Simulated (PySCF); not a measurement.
Match the calculated data to a structure.

All candidates are C3H8O3S.

* UV, strongest line: among the 6 lowest singlet transitions: S6 at 8.46 eV (147 nm, f = 0.039) [TDDFT CAM-B3LYP/def2-SVPD]
* Rotational structure: rotational constants A, B, C: 3.793, 1.583, 1.545 GHz [PBE0-D3(BJ)/def2-SVP]
* Dipole: 5.02 D [CAM-B3LYP/def2-SVPD]
* UV, first state: lowest singlet excitation: 7.62 eV (163 nm, f = 0.012) [TDDFT CAM-B3LYP/def2-SVPD]
* Polarisability: 68.5 au [CAM-B3LYP/def2-SVPD]

The electronic properties come from PySCF, for the isolated species, density fitting. Levels stand in brackets. The structure is a single PBE0-D3(BJ)/def2-SVP conformer in the gas phase; no vibrational or solvent corrections.

Problem. Which candidate is it?
A. `CS(=O)(=O)CCO`
B. `CC(C)S(=O)(=O)O`
C. `CCS(=O)(=O)OC`

Solution. A. It is `CS(=O)(=O)CCO`. Numbering: `[CH3:1][S:2](=[O:3])(=[O:4])[CH2:5][CH2:6][OH:7]`. The optimised geometry has point group C1 and is an asymmetric top.

The others, at the same levels:
- `CC(C)S(=O)(=O)O` fails: its computed lowest singlet excitation is 8.00 eV (155 nm, f = 0.017) (against 7.62 eV), rotational constant A is 3.104 GHz (against 3.793 GHz) and smallest rotational constant is 1.718 GHz (against 1.545 GHz).
- `CCS(=O)(=O)OC` fails: its computed lowest singlet excitation is 8.40 eV (148 nm, f = 0.018) (against 7.62 eV), rotational constant A is 2.928 GHz (against 3.793 GHz) and smallest rotational constant is 1.673 GHz (against 1.545 GHz).

Each candidate is one conformer, not necessarily the lowest. Dipoles, sizes and rotational constants follow the conformer. The torsions of the flexible species, by atom-mapped SMILES:
- `[CH3:1][S:2](=[O:3])(=[O:4])[CH2:5][CH2:6][OH:7]`: C1–S2–C5–C6 76°, S2–C5–C6–O7 67°, H–O7–C6–C5 -54°
- `[CH3:1][CH:2]([CH3:3])[S:4](=[O:5])(=[O:6])[OH:7]`: C1–C2–S4–O5 -173°, H–O7–S4–C2 -115°
- `[CH3:1][CH2:2][S:3](=[O:4])(=[O:5])[O:6][CH3:7]`: C1–C2–S3–O4 178°, C2–S3–O6–C7 89°

Wall-clock times with 15 atoms in the input: PBE0-D3(BJ)/def2-SVP geometry optimisation (3 runs), 68 s to 1.9 min each; TDDFT CAM-B3LYP/def2-SVPD (3 runs), 1.8 to 5.1 min each. They ran on one thread (processor not recorded). Each time covers all that its run computed.
